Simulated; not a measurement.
Start from `FC(F)(F)C[O][Ti]([F])([F])[F]` and change one atom or group to get `FC(F)(F)C[O][GaH2]`.

PBE0-D4/def2-TZVP geometries, multiplicity 1. Each molecule was computed in one conformer, which needn't be the lowest.

Scalar relativity is left out up to krypton.

```csv
property,`FC(F)(F)C[O][Ti]([F])([F])[F]`
size of the dipole moment (ωB97M-V/def2-TZVPP) / D,2.64
LUMO energy (PBE/def2-TZVPP) / eV,-3.50
LUMO energy (B3LYP/def2-TZVPP) / eV,-2.93
LUMO energy (ωB97M-V/def2-TZVPP) / eV,-0.28
HOMO–LUMO gap (PBE/def2-TZVPP) / eV,4.83
HOMO energy (B3LYP/def2-TZVPP) / eV,-9.78
```

(1) What does the change do to each property? (Best estimate.)

Answers

(1) The calculation gave: 
```csv
property,`FC(F)(F)C[O][GaH2]`,shift
size of the dipole moment (ωB97M-V/def2-TZVPP) / D,2.27,-0.37
LUMO energy (PBE/def2-TZVPP) / eV,-2.26,1.24
LUMO energy (B3LYP/def2-TZVPP) / eV,-1.76,1.17
LUMO energy (ωB97M-V/def2-TZVPP) / eV,0.23,0.51
HOMO–LUMO gap (PBE/def2-TZVPP) / eV,4.75,-0.08
HOMO energy (B3LYP/def2-TZVPP) / eV,-8.32,1.46
```

With PBE0 the HOMO rises by 1.46 eV and the LUMO rises by 1.14 eV, so the gap narrows by about 0.32 eV. PBE moves the HOMO by 1.31 eV and ωB97M-V by 1.48 eV. Dipoles are sizes alone; their direction can turn.

B3LYP here is the variant with VWN-RPA as its local correlation; programs differ in this.

Positive LUMOs are unbound, so they and the gaps depend on the basis.

Wall-clock times of runs on species here (11 to 12 atoms): PBE0-D4/def2-TZVPP single point (2 runs), 4.5 to 8 s each on 4 threads, plus one NVIDIA H100 GPU for one of the runs; PBE0-D4/def2-TZVP vibrational analysis (2 runs), 2.1 to 4.6 min each on 4 threads, plus one NVIDIA H100 GPU for one of the runs. They ran on AMD EPYC 7R13 or Arm Neoverse V2. The hosts and some GPUs were shared with other jobs. The program was a development build.
